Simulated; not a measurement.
Charge is removed step by step from the 7s down level of neutral hassium, starting from [Rn] 5f14 6d6 7s(up 1, down 1). Calculated with a radial shooting solver on a logarithmic mesh with Libxc functionals: scalar-relativistic Kohn-Sham, PBEsol, spin-polarised, spherical densities, finite nucleus; open shells are filled with parallel spins first (spin-orbit coupling, left out, can overturn this in heavy ions); Fermi nuclear charge, rms radius 5.97 fm (estimated from 0.836 A^(1/3) + 0.57 fm).

| removed (e) | E - E(0) (eV) | eigenvalue (eV) | E minus straight line (eV) |
|---|---|---|---|
| 0 | 0.000 | -6.716 | 0.000 |
| 0.125 | 0.888 | -7.509 | -0.354 |
| 0.25 | 1.876 | -8.309 | -0.608 |
| 0.375 | 2.965 | -9.116 | -0.762 |
| 0.5 | 4.154 | -9.929 | -0.815 |
| 0.625 | 5.445 | -10.746 | -0.766 |
| 0.75 | 6.839 | -11.570 | -0.614 |
| 0.875 | 8.336 | -12.399 | -0.359 |
| 1 | 9.937 | -13.237 | 0.000 |

Removing the whole electron costs 9.937 eV by Delta-SCF, against 6.716 eV from minus the eigenvalue at the starting occupation. Slater's transition state (half an electron removed) gives 9.929 eV. Integrating minus the eigenvalue over the occupation (Janak's theorem) gives 9.944 eV. In this scalar-relativistic scheme the density is built from large components alone, so the theorem holds only approximately. The mean slope of the eigenvalue, de/dn, is 6.52 eV per electron.

Time and hardware: 9 timed runs behind this needed 0.49 to 0.51 s of wall time each (median 0.5 s), on one thread of Arm Neoverse N1. The hosts were shared with other jobs, which can slow a run.
